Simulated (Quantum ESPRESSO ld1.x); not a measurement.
Am57+, 38 electrons, occupied as [Kr] 4d2. All-electron calculation, scalar-relativistic Kohn-Sham, LDA (Slater exchange, VWN5 correlation), spin-polarised, spherical densities, point nucleus; open shells are filled with parallel spins first. Program: ld1.x of Quantum ESPRESSO 7.5. Some entries of the table are withheld. Estimate them.

orbital,occ.,eigenvalue (hartree),<r^2> (bohr^2)
1s up,1,-4732.53,0.0002383
1s down,1,-4732.52,0.0002383
2s up,1,-991.194,0.003541
2s down,1,-991.076,0.003541
2p up,3,-834.464,0.003225
2p down,3,-834.359,0.003224
3s up,1,-336.171,0.02219
3s down,1,-336.088,0.02218
3p up,3,-292.647,0.02389
3p down,3,-292.557,0.02388
3d up,5,-258.128,(1)
3d down,5,-258.015,(2)
4s up,1,(3),(4)
4s down,1,(5),(6)
4p up,3,-142.025,0.09755
4p down,3,-141.735,0.09760
4d up,2,-128.314,0.09669
4d down,0,-128.021,0.09675

Answer. 
(1) 3d up <r^2> (bohr^2): 0.01971
(2) 3d down <r^2> (bohr^2): 0.01970
(3) 4s up eigenvalue (hartree): -158.019
(4) 4s up <r^2> (bohr^2): 0.08766
(5) 4s down eigenvalue (hartree): -157.724
(6) 4s down <r^2> (bohr^2): 0.08767

Cost: the run behind this took 0.85 s (wall time) on one thread (processor not recorded).
